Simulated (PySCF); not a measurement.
**Inner-shell spinors of the heavy atoms in `InChI=1S/CHFSe/c2-1-3/h1H`**

Geometry:
| atom | x (Å) | y (Å) | z (Å) |
| --- | --- | --- | --- |
| F1 | -0.725 | 0.969 | 0.786 |
| C2 | -0.075 | -0.011 | 0.201 |
| Se3 | 1.526 | -0.525 | 0.639 |
| H4 | -0.685 | -0.457 | -0.599 |

Level of theory for the core levels: PBE0/pcJ-1 (dyall-v2z on Se), no solvent, Gaussian nuclear model, structure from PBE0-D3(BJ)/def2-SVP (PySCF 2.14 with density-fitted X2C routines).

Spinor energies are not binding energies: they lack relaxation and carry the functional's self-interaction error, while the splittings of deep shells compare well with spectra.

**Question.** List the spinor energies −ε of Se3 between 25 eV and 9 keV with their spin–orbit splittings (2c X2C, spin–orbit coupling included (SNSO)).

**Answer.** 
```tsv
shell	−ε (eV)	splitting (eV)
2s	1627.3	
2p1/2	1458.1	41.62
2p3/2	1416.5	
3s	221.94	
3p1/2	163.67	5.97
3p3/2	157.70	
3d3/2	57.28	0.90
3d5/2	56.38
```

**Question.** What binding energies does ΔSCF with one localised hole give?

**Answer.** 
```
atom   line  binding energy (eV)  −ε less binding energy (eV)  partner line (eV)
 Se3  3d5/2                61.79                        -5.41        3d3/2 62.69
```

−ε falls short of the binding energy where the functional's self-interaction lifts the orbital by more than relaxation lowers the ion. The partner line adds the orbital splitting. Absolute values are off by a few eV, shifts between compounds are better.

The PySCF run behind this (4 atoms in its input) took 19 s on one thread of Intel Xeon Platinum 8259CL, with a peak memory of 0.68 GiB. The host was shared with other jobs, which can slow a run.
